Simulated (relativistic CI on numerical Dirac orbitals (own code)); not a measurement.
Radial Dirac CI calculation of Cf VI: levels, rates and radial parameters.

Command:

```sh
python run_levels.py task.json out
```

Input:

```
atom Cf  Z=98  charge=5  electrons=93
nucleus A=251  rms_radius_fm=5.8435
hamiltonian dirac-coulomb  breit=on  qed=on  c_scale=1
orbitals kli  potential=per-configuration
slater_scale 0.85
correlation p86
mixing on
configurations
  [Rn] 5f7
  [Xe] 4f14 5d10 5f9 6s2 6p4
  [Xe] 4f14 5d10 5f8 6s2 6p5
  [Rn] 5f5 6d2
  [Rn] 5f6 6d
  [Rn] 5f6 7s
  [Rn] 5f6 5g
  [Xe] 4f14 5d10 5f7 6s2 6p5 7s
  [Rn] 5f6 8s
  [Xe] 4f14 5d10 5f8 6s 6p6
  [Xe] 4f14 5d10 5f9 6p6
  [Rn] 5f6 9s
  [Rn] 5f5 7s2
  [Xe] 4f14 5d10 5f6 6s 6p6 7s2
end
```

Hardware: one thread of Neoverse-V1, on a shared host. Rates were computed among at most 60 levels.

**Question.** How large is the problem, and how long does it take?

**Answer.** 27085 determinants at the lowest M give 27085 levels; 133 SCF iterations in all; about 160 s of CPU and 2.1 GiB at the peak.
